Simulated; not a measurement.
Polarisabilities and homonuclear dispersion coefficients (atomic units). Method: non-relativistic Kohn-Sham, LB94 model potential, spin-polarised, spherical densities, point nucleus; open shells are filled with parallel spins first (spin-orbit coupling, left out, can overturn this in heavy ions); computed with a radial shooting solver on a logarithmic mesh with Libxc functionals. Response by self-consistent Sternheimer equations with the Hartree and adiabatic LDA kernel. For heavy and open-shell atoms this level of theory can miss by tens of per cent. "Uncoupled" leaves out the induced potential. Quadrupole and octupole values are given only where no p, d or f shell is open. The Sternheimer factor gamma scales a distant field gradient at the nucleus by 1 - gamma.

species      configuration  alpha1 (bohr^3)  alpha1, uncoupled  alpha2 (bohr^5)  alpha3 (bohr^7)     C6     C8  Sternheimer gamma  recommended alpha1
Yb2+             [Xe] 4f14            6.054              12.19            15.01            102.9  33.62  471.0              -75.6                   -
I+       [Kr] 4d10 5s2 5p4            20.22              33.89                -                -  173.6      -                  -                   -
Md+          [Rn] 5f13 7s1            81.42              111.2                -                -  718.0      -                  -                   -
Po2+              [Hg] 6p2            18.27              32.47                -                -      -      -                  -                   -
Os2+         [Xe] 4f14 5d6            9.524              14.40                -                -  60.69      -                  -                   -
N+            [He] 2s2 2p2            3.835              5.564                -                -  8.082      -                  -                   -
Rh            [Kr] 4d8 5s1            44.89              73.36                -                -  359.7      -                  -           66 +/- 10
Tb            [Xe] 4f9 6s2            153.9              283.5                -                -   2252      -                  -          170 +/- 20

Recommended values: Schwerdtfeger and Nagle, table of static dipole polarisabilities (2023 update), measured or computed.

Beside tabulated values, note that relativity, absent from the non-relativistic runs, is large for the heavy elements.

Run times: 8 timed runs behind this needed 0.19 to 2 s of wall time each (median 1.4 s), on one thread (processor not recorded).
